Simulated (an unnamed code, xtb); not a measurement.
Ranking isomers of CH12Si4

5 gas-phase structures of CH12Si4, from a drawn sample of its isomers (lower ones may exist). Each was relaxed with GFN2-xTB; where two conformers were screened, the lower at r2SCAN-D4/def2-SVP//GFN2-xTB is listed:

A. `C[SiH2][SiH2][SiH2][SiH3]`, a singlet
B. `C[Si]([SiH3])([SiH3])[SiH3]`, a singlet
C. `C[SiH2][SiH]([SiH3])[SiH3]`, a singlet
D. `C[Si@H]([SiH3])[SiH2][SiH3]`, a singlet
E. `[SiH3]C[SiH2][SiH2][SiH3]`, a singlet

Q: Make a reasoned guess at their ranking by r2SCAN-D4/def2-SVP//GFN2-xTB single-point energy.

A: Calculated order at r2SCAN-D4/def2-SVP//GFN2-xTB: C (0.000), B (0.065), A (0.087), D (0.107), E (0.193) eV. Less than 1 kcal/mol parts B and A; A and D, so the order within those pairs means little.

Energies above the lowest of each column, in eV; the last columns are at r2SCAN-D4/def2-SVP geometries:

```csv
structure,GFN2-xTB,HF/STO-3G,r2SCAN-D4/def2-SVP//GFN2-xTB,r2SCAN-D4/def2-SVP,CCSD(T)/def2-SVP + ΔMP2/def2-TZVPP
C,0.307,0.000,0.000,0.000,0.000
B,0.307,0.103,0.065,0.040,0.047
A,0.277,0.025,0.087,0.074,0.067
D,0.308,0.031,0.107,0.092,0.082
E,0.000,0.266,0.193,0.184,0.095
```

CCSD(T)/def2-SVP + ΔMP2/def2-TZVPP puts C lowest; GFN2-xTB picks E. Flexible structures stand in one conformer each, not always the lowest. ΔMP2 is the change of the MP2 energy from the smaller to the larger basis.

Over these structures GFN2-xTB departs from r2SCAN-D4/def2-SVP//GFN2-xTB by 0.137 eV on average once a common shift is removed. The r2SCAN-D4/def2-SVP//GFN2-xTB energy: about 2.1 s on a shared host (unnamed code, xtb 6.7.1).

Hardware for the timed runs behind this: 4 threads of Arm Neoverse V1. The machines were shared, and the unnamed code was a development build.
